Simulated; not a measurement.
Minus the highest occupied eigenvalue as an estimate of the ionisation energy, Cd40+ to Cd47+. The LB94 potential has the -1/r tail that LDA and GGA lack but no energy functional. All-electron calculation, Dirac Kohn-Sham, LB94 model potential, spin-unpolarised, spherical densities, finite nucleus; open shells fill j = l - 1/2 first; Fermi nuclear charge, rms radius 4.6087 fm. Program: a radial shooting solver on a logarithmic mesh with Libxc functionals.

| species | configuration | HOMO | -e(HOMO) (eV) | <r> (bohr) | IE, NIST (eV) | kind |
|---|---|---|---|---|---|---|
| Cd40+ | [He] 2s2 2p4 | 2p3/2 | 6217.7 | 0.112 | 6257 | semi-emp. |
| Cd41+ | [He] 2s2 2p3 | 2p3/2 | 6428.1 | 0.110 | 6460 | semi-emp. |
| Cd42+ | [He] 2s2 2p2 | 2p1/2 | 6861.2 | 0.105 | 6869 | semi-emp. |
| Cd43+ | [He] 2s2 2p1 | 2p1/2 | 7083.7 | 0.104 | 7109 | semi-emp. |
| Cd44+ | [He] 2s2 | 2s1/2 | 7409.4 | 0.123 | 7414 | semi-emp. |
| Cd45+ | [He] 2s1 | 2s1/2 | 7595.0 | 0.123 | 7608.0 | theory |
| Cd46+ | [He] | 1s1/2 | 31411 | 0.0302 | 31451.1 | theory |
| Cd47+ | 1s1 | 1s1/2 | 32158 | 0.0300 | 32341.6 | theory |

Reference values: NIST Atomic Spectra Database (exp. = measured, semi-emp. = semi-empirical, theory = theoretical value adopted there). Spin polarisation and multiplet splitting are left out.

Beside tabulated values, note that spin-unpolarised runs miss the spin-polarisation part of the exchange energy of open shells.

Time and hardware: 8 timed runs behind this needed 0.01 to 0.04 s of wall time each (median 0.04 s), on one thread (processor not recorded).
